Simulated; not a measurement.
Reactions of `[SiH3]OC[TeH]`.

Calculated with an electronic-structure code (gas phase, PBE0-D4/def2-TZVP geometries, no zero-point term in ΔE). CCSD(T)/CBS adds triple-zeta CCSD(T) − MP2 to the extrapolated MP2 energy (def2 sets, frozen cores). This one scheme is used for every species. def2 core potentials past Kr. For Ge, Te outer-core shells are correlated without core-valence functions, which leaves a few kJ/mol of doubt a bond. Scalar relativity is left out up to krypton. One conformer a species, not always the lowest. Close contacts that the SMILES don't draw, and that count in the energies: Te···Al 2.86 Å in `[CH3][AlH][CH2][TeH]`.

| reaction | MP2/CBS(def2) (eV) |
| --- | --- |
| `[SiH3]OC[TeH]` + `O[SiH2]F` → `O[SiH](F)[TeH]` + `CO[SiH3]` | -0.95 |
| `[SiH3]OC[TeH]` + `C=NCC` → `C=NC[TeH]` + `CCO[SiH3]` | -0.11 |
| `[SiH3]OC[TeH]` + `C[CH2][AlH][CH3]` → `[CH3][AlH][CH2][TeH]` + `CCO[SiH3]` | -0.65 |
| `[SiH3]OC[TeH]` + `O[SiH2]F` → `O[SiH2][TeH]` + `FCO[SiH3]` | 1.20 |
| `[SiH3]OC[TeH]` + `COB(O)F` → `COB(F)O[SiH3]` + `OC[TeH]` | -0.02 |
| `[SiH3]OC[TeH]` + ethylene → `C=CCO[SiH3]` + H₂Te | -0.02 |
| `[SiH3]OC[TeH]` + `[NH2][Ge][OH]` → `[NH2][Ge][O][SiH3]` + `OC[TeH]` | -0.21 |
| `[SiH3]OC[TeH]` + `NB(O)F` → `NB(O)[TeH]` + `FCO[SiH3]` | 1.21 |
| `[SiH3]OC[TeH]` + `O=C[CH2][GeH3]` → `O=CC[SiH3]` + `[GeH3][O]C[TeH]` | 0.70 |
| `[SiH3]OC[TeH]` + `FC[SiH3]` → `FC([SiH3])[TeH]` + `CO[SiH3]` | -0.04 |

Task: Give the CCSD(T)/CBS values in the same order. (An estimate is asked.)

Result: the program gave: -0.93, -0.09, -0.63, 1.13, -0.04, -0.07, -0.22, 1.18, 0.66, -0.03 eV.

Largest T1 diagnostic: 0.014, for `O=CC[SiH3]`.

Wall times of runs on species here (3 to 13 atoms): PBE0-D4/def2-TZVP relaxation (26 runs), 1.4 s to 3.1 min each; PBE0-D4/def2-TZVP vibrational analysis (21 runs), 1.5 s to 3.4 min each. They ran on 2 to 4 threads of various AMD EPYC, Arm Neoverse and Intel Xeon processors (where recorded). Some hosts were shared, and the program was a development build.
